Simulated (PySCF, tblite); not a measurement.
Isomers of C9H7 (doublet state). Level: GFN2-xTB in tblite, geometry and Hessian alike; calculated harmonic values, unscaled, isolated species. Against measured fundamentals such values can be off by several per cent, at times by over 20. One conformer each. Open shells enter through the occupations alone, without spin polarisation, and single modes of such species can be off by tens of per cent.

Electronic energies: B3LYP/pcH-1 single points on the GFN2-xTB geometries (PySCF, gas phase).

```csv
SMILES,"electronic energy, lowest = 0 (kcal/mol)"
C#CC([C]=CC)=C=C=C,23.9
C#CC#C[C@@H](C#C)C[CH2],48.2
C#CC1=[C]C=C/C1=C/C,10.8
C#CC1=CC=C/C1=[C]\C,0.0
[H]/[C]=C(C)/C(C#C)=C/C#C,41.9
```

How do GFN2-xTB zero-point energies change the relative energies?

```csv
SMILES,ZPE (kcal/mol),of it from modes above 1550 cm⁻¹,electronic (kcal/mol),"with ZPE, lowest = 0 (kcal/mol)",lowest mode (cm⁻¹),rings
C#CC1=CC=C/C1=[C]\C,74.2,38.9,0.0,0.0,65,1
C#CC1=[C]C=C/C1=C/C,74.7,38.9,10.8,11.3,70,1
C#CC([C]=CC)=C=C=C,71.8,40.1,23.9,21.5,54,0
[H]/[C]=C(C)/C(C#C)=C/C#C,71.9,42.7,41.9,39.6,39,0
C#CC#C[C@@H](C#C)C[CH2],71.5,41.1,48.2,45.5,55,0
```

The zero-point energies span 3.2 kcal/mol, from `C#CC#C[C@@H](C#C)C[CH2]` to `C#CC1=[C]C=C/C1=C/C`. The order is unchanged.

And how do the electronic energies of GFN2-xTB itself compare?

`C#CC1=CC=C/C1=[C]\C` 0.0; `C#CC1=[C]C=C/C1=C/C` 11.0; `C#CC([C]=CC)=C=C=C` 26.0; `[H]/[C]=C(C)/C(C#C)=C/C#C` 45.8; `C#CC#C[C@@H](C#C)C[CH2]` 49.7 kcal/mol, lowest = 0. Against the energies above, taken from the same isomer `C#CC1=CC=C/C1=[C]\C`, the largest difference is 3.9 kcal/mol.

What do entropy and thermal enthalpy add at 298.15 K and 1 bar (rigid rotor, harmonic oscillator, one conformer each)?

| SMILES | point group | symmetry number | S (cal/(mol K)) | H − H(0) (kcal/mol) | ZPE + H − H(0) − TS (kcal/mol) |
| --- | --- | --- | --- | --- | --- |
| C#CC1=CC=C/C1=[C]\C | Cs | 1 | 95.8 | 6.43 | 52.0 |
| C#CC([C]=CC)=C=C=C | C1 | 1 | 104.8 | 7.60 | 48.2 |
| [H]/[C]=C(C)/C(C#C)=C/C#C | Cs | 1 | 101.5 | 7.28 | 48.9 |
| C#CC#C[C@@H](C#C)C[CH2] | C1 | 1 | 104.4 | 7.62 | 48.0 |

S holds R ln(2S + 1) for the spin.

Not tabulated: `C#CC1=[C]C=C/C1=C/C` (point group not settled).

Wall times with 16 atoms in the input: PySCF (5 runs), 82 s to 3.3 min each. They ran on one thread of various Arm Neoverse and Intel Xeon processors. Each time covers all that its run computed. The hosts were shared with other jobs.
